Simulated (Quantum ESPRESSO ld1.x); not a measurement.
Fr12+, configuration [Xe] 4f14 5d7.

Method: non-relativistic Kohn-Sham, LDA (Slater exchange, VWN5 correlation), spin-unpolarised, spherical densities, point nucleus; relativity is left out, which matters for an element this heavy; computed with ld1.x of Quantum ESPRESSO 7.5.

Energy parts (eV):
| part | energy |
|---|---|
| total | -610328.42 |
| kinetic | 610156.21 |
| electron-nucleus | -1435458.58 |
| Hartree | 225359.84 |
| exchange-correlation | -10385.89 |

Orbitals (lengths in bohr, moments of r in powers of bohr; r(90%) holds 90 % of the orbital's charge):
| orbital | occ. | eigenvalue (eV) | <r^4> | r(90%) | <r^2> | <1/r> |
|---|---|---|---|---|---|---|
| 1s | 2 | -89539.024 | 4.115e-07 | 0.0309 | 0.0004043 | 86.40 |
| 2s | 2 | -15481.277 | 0.00006503 | 0.112 | 0.006236 | 20.43 |
| 2p | 6 | -14955.923 | 0.00004042 | 0.0993 | 0.004585 | 20.48 |
| 3s | 2 | -3947.715 | 0.002134 | 0.266 | 0.03795 | 7.998 |
| 3p | 6 | -3693.361 | 0.001862 | 0.258 | 0.03472 | 7.962 |
| 3d | 10 | -3216.952 | 0.001206 | 0.232 | 0.02642 | 7.908 |
| 4s | 2 | -1085.378 | 0.04338 | 0.561 | 0.1746 | 3.576 |
| 4p | 6 | -970.726 | 0.04526 | 0.569 | 0.1764 | 3.498 |
| 4d | 10 | -757.497 | 0.04894 | 0.582 | 0.1782 | 3.339 |
| 4f | 14 | -464.569 | 0.05630 | 0.603 | 0.1766 | 3.075 |
| 5s | 2 | -359.018 | 0.7763 | 1.15 | 0.7482 | 1.646 |
| 5p | 6 | -315.847 | 0.9404 | 1.21 | 0.8184 | 1.562 |
| 5d | 7 | -240.674 | 1.477 | 1.36 | 1.011 | 1.384 |

The highest occupied level is 5d at -240.67 eV. Virial ratio -V/T = 2.00028. Summed over all electrons, <r^2> = 19.73 bohr^2, which gives a Langevin (diamagnetic) susceptibility term of -15.6 x 10^-6 cm^3/mol. For comparison, the ionisation energy in NIST's Atomic Spectra Database is 245 eV (theoretical). In exact Kohn-Sham theory the highest level is minus the ionisation energy, but local and semilocal functionals leave it too shallow, through self-interaction and a potential that decays too fast; potentials with the right tail come closer. The density falls to 0.001 e/bohr^3 at r = 2.18 bohr.

Beside tabulated values, note that spin-unpolarised runs miss the spin-polarisation part of the exchange energy of open shells.

The run behind this took 1.4 s of wall time on one thread (processor not recorded).
